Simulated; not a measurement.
Reactions of CH₅GaOSSi, SMILES `[GaH2][SiH]1OCS1`.

Computed with an electronic-structure code on PBE0-D4/def2-TZVP structures; ΔE is electronic, products minus reactants. CCSD(T)/CBS is the MP2 limit (def2-TZVPP, def2-QZVPP) plus CCSD(T) − MP2 in def2-TZVPP, frozen cores. This one scheme is used for every species. Functionals use def2-TZVPP. def2 core potentials past Kr. For As, Ga, Se, Sn outer-core shells are correlated without core-valence functions, which leaves a few kJ/mol of doubt a bond. Scalar relativity is left out up to krypton. Each species was taken in one conformer, which may not be the lowest. Close contacts that the SMILES don't draw, and that count in the energies: Ga···S 2.53 Å in `S[PH][GaH2]`; Ga···O 2.21 Å in `OB[NH][GaH2]`.

```tsv
reaction	PBE-D4 (kJ/mol)	ωB97M-V (kJ/mol)	B2PLYP (kJ/mol)	RPA@PBE/def2-TZVPP (kJ/mol)
`[GaH2][SiH]1OCS1` + `PS` → `S[PH][GaH2]` + `C1O[SiH2]S1`	-48	-52	-49	-54
`[GaH2][SiH]1OCS1` + `OB(Cl)CF` → `FC[B](Cl)[GaH2]` + `O[SiH]1OCS1`	24	12	13	13
`[GaH2][SiH]1OCS1` + H₂Se → `[GaH2][SeH]` + `C1O[SiH2]S1`	-95	-108	-112	-106
`[GaH2][SiH]1OCS1` + H₂ → `C1O[SiH2]S1` + `[GaH3]`	10	-12	-13	-12
`[GaH2][SiH]1OCS1` + `[OH][SnH3]` → `[GaH2][SnH3]` + `O[SiH]1OCS1`	-148	-165	-162	-153
`[GaH2][SiH]1OCS1` → `O[SiH2][Ga]1[CH2][S]1`	-59	-51	-65	-57
`[GaH2][SiH]1OCS1` + `NBO` → `OB[NH][GaH2]` + `C1O[SiH2]S1`	-5	-30	-28	-39
`[GaH2][SiH]1OCS1` + `[AsH3]` → `C1O[SiH2]S1` + `[GaH2][AsH2]`	-42	-54	-56	-52
`[GaH2][SiH]1OCS1` + `PP` → `P[PH][GaH2]` + `C1O[SiH2]S1`	-36	-39	-37	-37
`[GaH2][SiH]1OCS1` + `[OH][AlH2]` → `[AlH2][O][GaH2]` + `C1O[SiH2]S1`	-52	-73	-80	-80
```

Question: Give the CCSD(T)/CBS values in the same order. (Estimate.)

Answer: the program gave: -56, 9, -109, -4, -160, -70, -32, -54, -45, -72 kJ/mol.

Largest T1 diagnostic: 0.015, for `O[SiH2][Ga]1[CH2][S]1`.

Wall-clock times of runs on species here (2 to 10 atoms): PBE-D4/def2-TZVPP single point (22 runs), 0.1 to 4.5 s each; wB97M-V/def2-TZVPP single point (22 runs), 0.15 to 19 s each; MP2/def2-QZVPP single point (13 runs), 7.5 to 51 s each; PBE0-D4/def2-TZVP vibrational analysis (22 runs), 0.15 s to 5.1 min each. They ran on 2 to 4 threads of various AMD EPYC, Arm Neoverse and Intel Xeon processors (where recorded). Some hosts were shared, so the times are rough. The program was a development build.
